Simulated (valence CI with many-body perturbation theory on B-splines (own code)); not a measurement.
Results of a calculation; reference values are marked as such.
Pa⁶⁹⁺: magnetic and hyperfine properties of the levels

Level of theory: relativistic CI+MBPT: four valence electrons over a frozen Dirac-Fock core [Ar], a basis of 9 s, 9 p, 10 d, 8 f, 5 g, 3 h, 1 i functions for each j, with the one-electron correlation potential Σ1 (screened to all orders), the two-electron term Σ2, the three-electron term Σ3, Breit, model QED; selected single and double excitations, second order for the rest (own B-spline code, finite nucleus).

The last digits are not significant, and no measured levels were compared; by estimate large intervals hold to a few tenths of a per cent, small ones and those within an open d or f shell to about a per cent. The list stops below the first excitations out of the core. Only levels of the ground parity were solved; by the run's estimate the other parity begins above the list, which can be wrong where configurations are misplaced.

A/g_I is the dipole constant over the nuclear g factor μ/I (μ in nuclear magnetons, uniformly magnetised nucleus), B/Q the quadrupole constant per barn. Both hold the static response of the core; the bare values leave it out. Large factors of s and p1/2 electrons are usually good to 5 to 10 %; those of open d and f shells near neutrality can be off by tens of per cent, and small factors of p3/2, d and f electrons come from cancelling terms and can be off by a factor of two or in sign, in half-filled shells by more. B is blank for J = 1/2, where it vanishes, and for nearly pure S terms. Energies count from the lowest level. Levels with J = 0 are left out.

Levels are named by their leading jj configuration (3d3/2^4 stands for four electrons in 3d with j = 3/2), which in mixed levels can hold well under half, so a name can repeat and another be missing.

| Level | E (eV) | g | A/g_I (MHz) | A/g_I bare | B/Q (MHz/b) | B/Q bare |
| --- | --- | --- | --- | --- | --- | --- |
| (3d3/2^3 3d5/2) J=1 | 181.59 | 1.483 | -22100 | -18900 | 36400 | 36400 |
| (3d3/2^3 3d5/2) J=4 | 195.62 | 1.040 | 135000 | 136000 | 10300 | 9610 |
| (3d3/2^3 3d5/2) J=2 | 202.31 | 1.158 | 93600 | 95000 | 149000 | 150000 |
| (3d3/2^3 3d5/2) J=3 | 206.11 | 1.079 | 123000 | 124000 | 121000 | 121000 |

**Question.** Take the isotope of mass number 231, with I = 3/2, μ = 1.99 μN and Q = -1.72 b. What is the hyperfine structure of (3d3/2^3 3d5/2) J=1?

**Answer.** From the table A = -29300 MHz, B = -62600 MHz. Shifts from the centre of gravity in MHz: F = 1/2: -5000, F = 3/2: 91900, F = 5/2: -59600.

Run time: the calculation behind this took 62 s of wall time on one thread of Arm Neoverse V1. The host was shared with other jobs, which can slow a run.
